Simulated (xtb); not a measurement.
xtb was given this input:
```
$ xtb mol.xyz --gfn 2 --chrg 1 --opt vtight --json

# file mol.xyz
3

Sb     0.66000850    -0.02271856     0.73068016
Cl     1.08766964     0.34771510    -1.44622759
Cl    -1.61572937    -0.30399403     0.73641113
```

Predict the HOMO-LUMO gap from GFN2-xTB run with xtb.

2.16 eV

What total energy at the end of the optimisation does GFN2-xTB give?

-10.9442 Eh
